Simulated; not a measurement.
H3Si, doublet, at a GFN2-xTB geometry.

Input for the program:
Input:
```yaml
crystal:
  periodic: [false, false, false]
  atoms:
    - {symbol: Si, position_ang: [0.00172380, 0.00046639, 0.05606838]}
    - {symbol: H, position_ang: [-0.01025152, 1.41163100, -0.27334508]}
    - {symbol: H, position_ang: [1.21691602, -0.70748096, -0.29344641]}
    - {symbol: H, position_ang: [-1.23079768, -0.71067955, -0.21816587]}
basis:
  gaussian:
    orbitals: 6-31G
magnetization: {spin_polarized: true, initial_magnetization: 1}
correlation: {method: ccsd_t}
scf: {lower_state_search: off}
```

Question: What does this run give for the T1 diagnostic, coupled-cluster correlation energy (without the perturbative part), number of basis functions, total energy?

Answer: 
```
Item                                                                        Result
------------------------------------------------------------------  --------------
T1 diagnostic                                                                0.008
coupled-cluster correlation energy (without the perturbative part)      -0.0673 Eh
number of basis functions                                                       19
total energy                                                        -290.631867 Ha
```
